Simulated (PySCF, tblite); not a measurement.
Isomers of C3H6NSi (doublet state), one GFN2-xTB conformer each. Single-point energies are computed at B3LYP/pcH-1 (PySCF, gas phase, no added dispersion term), electronic only. GFN2-xTB treats the open shell by occupation alone, and not every SCF solution was tested for stability.

| SMILES | GFN2-xTB relative energy (kcal/mol) |
| --- | --- |
| C1=NC[SiH]C1 | 5.4 |
| [CH]1C=NC[SiH2]1 | 1.9 |
| [SiH2]C[C@H]1C=N1 | 43.6 |
| [CH]1N=CC[SiH2]1 | 0.0 |
| [C]1=NC[SiH2]C1 | 18.7 |

Conformers: `[CH:1]1[CH:2]=[N:3][CH2:4][SiH2:5]1` (doublet state) with Si5–C1–C2–N3 -1°, C2–N3–C4–Si5 22°, N3–C4–Si5–C1 -18°, C2–C1–Si5–C4 11°; `[SiH2:1][CH2:2][C@H:3]1[CH:4]=[N:5]1` (doublet state) with H–Si1–C2–C3 -65° and 64°, Si1–C2–C3–C4 91°; `[CH:1]1[N:2]=[CH:3][CH2:4][SiH2:5]1` (doublet state) with Si5–C1–N2–C3 5°, N2–C3–C4–Si5 -17°, C3–C4–Si5–C1 15°, N2–C1–Si5–C4 -13°.

Question: What does B3LYP/pcH-1 give for the same structures?

Answer: 
| SMILES | B3LYP/pcH-1 E (Eh) | B3LYP/pcH-1 (kcal/mol) | GFN2-xTB (kcal/mol) | point group |
| --- | --- | --- | --- | --- |
| [CH]1N=CC[SiH2]1 | -462.13294 | 0.0 | 0.0 | C1 |
| [CH]1C=NC[SiH2]1 | -462.12867 | 2.7 | 1.9 | C1 |
| C1=NC[SiH]C1 | -462.12712 | 3.7 | 5.4 | – |
| [C]1=NC[SiH2]C1 | -462.10866 | 15.2 | 18.7 | Cs |
| [SiH2]C[C@H]1C=N1 | -462.06064 | 45.4 | 43.6 | C1 |

Both levels put the same isomer lowest; measured from each level's own lowest isomer, the values differ by up to 3.5 kcal/mol ([C]1=NC[SiH2]C1: 18.7 against 15.2). As drawn, the highest has a three-membered ring, which the lowest lacks. Neighbours under 5.0 kcal/mol apart ([CH]1N=CC[SiH2]1 and [CH]1C=NC[SiH2]1; [CH]1C=NC[SiH2]1 and C1=NC[SiH]C1) can change places with a better method, another conformer or zero-point energy.

Question: What happens when harmonic zero-point energies from GFN2-xTB frequencies are added?

Answer: 
| SMILES | ZPE (kcal/mol) | electronic (kcal/mol) | with ZPE (kcal/mol) |
| --- | --- | --- | --- |
| [CH]1N=CC[SiH2]1 | 48.6 | 0.0 | 0.0 |
| [CH]1C=NC[SiH2]1 | 48.7 | 2.7 | 2.8 |
| C1=NC[SiH]C1 | 51.4 | 3.7 | 6.4 |
| [C]1=NC[SiH2]C1 | 48.8 | 15.2 | 15.5 |
| [SiH2]C[C@H]1C=N1 | 48.6 | 45.4 | 45.3 |

The zero-point energies span 2.8 kcal/mol. The order is unchanged.

Wall time of the runs with 11 atoms in the input: PySCF (5 runs), 28 to 31 s each. They ran on one thread of Arm Neoverse V1 or Arm Neoverse V2. Each time covers all that its run computed. The hosts were shared with other jobs, which can slow a run.
